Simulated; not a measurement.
`F[SiH2][SiH](Cl)Cl` + `N=C=O` → `O=C=N[SiH](Cl)Cl` + `F[SiH3]`  (cleavage of the Si–Si bond)

Isolated molecules relaxed with PBE0-D4/def2-TZVP; ΔE leaves out vibrations. CCSD(T)/CBS is the MP2 limit (def2-TZVPP, def2-QZVPP) plus CCSD(T) − MP2 in def2-TZVPP, frozen cores. This one scheme is used for every species. Functionals use def2-TZVPP. Each species was taken in one conformer, which may not be the lowest.

`F[SiH2][SiH](Cl)Cl`:

Z-matrix (Å, degrees):
```
Si
Si 1 2.343
F 1 1.602 2 110.0
H 1 1.485 2 110.0 3 -119.3
H 1 1.483 2 109.2 3 119.3
Cl 2 2.054 1 105.5 3 -180.0
Cl 2 2.048 1 110.0 3 -61.6
H 2 1.480 1 116.3 3 60.8
```

`N=C=O`:

```xyz
4

N     0.169    0.720    0.198
C     0.142   -0.407   -0.236
O     0.243   -1.463   -0.708
H    -0.555    1.150    0.746
```

`O=C=N[SiH](Cl)Cl`:

```xyz
7

O     0.304   -2.281   -1.915
C     0.171   -1.285   -1.338
N     0.030   -0.226   -0.792
Si   -0.104    0.777    0.561
Cl   -1.695    0.200    1.689
Cl    1.591    0.653    1.677
H    -0.296    2.162    0.119
```

`F[SiH3]`:

Cartesian coordinates in Å:
```
F -1.208 0.854 0.492
Si 0.031 -0.022 -0.013
H -0.259 -0.491 -1.388
H 0.194 -1.173 0.907
H 1.242 0.831 0.002
```

CCSD(T)/CBS gives -109.0 kJ/mol.

Problem. Another level gave -94.3 kJ/mol. Which?
A. BLYP/def2-TZVPP
B. ωB97M-V/def2-TZVPP
C. PBE-D4/def2-TZVPP
D. PBE0-D4/def2-TZVPP

Solution. D. PBE0-D4 -94.3, ωB97M-V -111.0, BLYP -98.5, PBE-D4 -83.8 kJ/mol.

Largest T1 diagnostic among the species: 0.018.

At CCSD(T), def2-SVP lies −5.9 kJ/mol from the extrapolated value and def2-TZVPP −2.6 kJ/mol. In def2-TZVPP, CCSD(T) changes the Hartree–Fock value by +20.8 kJ/mol (the triples alone add +2.7 kJ/mol) and MP2 changes it by +10.3 kJ/mol.

CCSD(T)/CBS has its own doubt, a few kJ/mol and more with outer-core shells, so smaller differences from it don't rank the levels.

Wall times of runs on species here (4 to 8 atoms): PBE-D4/def2-TZVPP single point (4 runs), 0.65 to 1.9 s each on 2 to 4 threads; B97M-V/def2-TZVPP single point (4 runs), 2.8 to 6.5 s each on 2 to 4 threads; CCSD(T)/def2-QZVPP single point (2 runs), 13 to 28 s each on 2 threads; PBE0-D4/def2-TZVP vibrational analysis (4 runs), 7.5 to 92 s each on 2 to 4 threads. They ran on Intel Xeon Platinum 8488C or Intel Xeon at 2.6 GHz (where recorded). Some hosts were shared, so the times are rough. The program was a development build.
